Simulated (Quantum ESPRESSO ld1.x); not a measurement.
Results of a calculation; reference values are marked as such.
Q: The table gives one normalised radial function P(r) = r R(r) of No4+ in [Rn] 5f11 6d1 (r in bohr). Level of theory: scalar-relativistic Kohn-Sham, revPBE, spin-unpolarised, spherical densities, point nucleus (ld1.x of Quantum ESPRESSO 7.5).

r,P
0.000492,0.0000
0.0007701,0.0000
0.001215,0.0000
0.001902,0.0000
0.003001,0.0000
0.004696,0.0000
0.00741,0.0002
0.0116,0.0012
0.0183,0.0059
0.02864,0.0261
0.04519,0.1064
0.07072,0.3546
0.1116,0.9319
0.1746,1.6876
0.2756,1.8997
0.4313,1.1379
0.6805,0.2871
1.065,0.0233
1.68,0.0003
2.63,0.0000
4.15,0.0000
6.495,0.0000

Which n and l does it have? It may be an empty orbital.

A: n = 4, l = 3: the number of nodes gives n - l - 1 = 0, the rise at small r (about r^(l+1), flatter next to the nucleus through relativity) gives l, and the extent must fit the shell. The curve is that of 4f. 4f: eigenvalue -677.46 eV, 0 radial nodes, <r> = 0.294 bohr, 90 % of the charge inside 0.451 bohr.

Run time: the calculation behind this needed 2.1 s of wall time on one thread (processor not recorded).
